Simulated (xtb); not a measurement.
hexafluorodisiloxane (F6OSi2), singlet, at a GFN2-xTB geometry, atoms displaced at random by about 0.06 Å a coordinate; GFN2-xTB (xtb 6.7.1).

This input is right and runs as meant.

xtb was given this input:
```
$ xtb mol.xyz --gfn 2 --chrg 0 --uhf 0 --ohess --json

# file mol.xyz
9

F      2.18725047     0.23968130    -1.13652756
Si     1.53447494     0.34788934     0.31000659
F      2.29640902    -0.39388423     1.32166955
F      1.36272447     1.96370059     0.54593952
O      0.13970678    -0.31195409     0.18615760
Si    -1.45901004    -0.39854692    -0.29293051
F     -1.76820617     0.16535818    -1.62787651
F     -2.40439333     0.41749885     0.76794803
F     -1.93514326    -1.85929854    -0.16762175
```

It converges to -36.39805 Eh.

Edit:
```diff
-$ xtb mol.xyz --gfn 2 --chrg 0 --uhf 0 --ohess --json
+$ xtb mol.xyz --gfn 2 --chrg 0 --uhf 0 --ohess --solvent --json
```

### Question
What happens when this is run?

### Answer
An option is misspelt. The program ignores the option; the run is otherwise unchanged.

Edit:
```diff
-$ xtb mol.xyz --gfn 2 --chrg 0 --uhf 0 --ohess --json
+$ xtb mol.xyz --gfn 2 --chrg 0 --uhf 0 --hess --json
```

### Question
What does the program do after this edit?

### Answer
--hess was run on a geometry that wasn't optimised. The run ends without an error, but with the wrong result: -36.36775 Eh against -36.39805 Eh for the correct input (19.02 kcal/mol). Signs: gap 9.35 eV in place of 9.97 eV; gradient norm 0.259 Eh/bohr in place of 0.000 Eh/bohr.

Edit:
```diff
-$ xtb mol.xyz --gfn 2 --chrg 0 --uhf 0 --ohess --json
+$ xtb mol.xyz --gfn 3 --chrg 0 --uhf 0 --ohess --json
```

### Question
What does the program do after this edit?

### Answer
--gfn 3 names no method. The program accepts it and gives the same energy as the correct input, -36.39805 Eh, so here the slip does no harm.
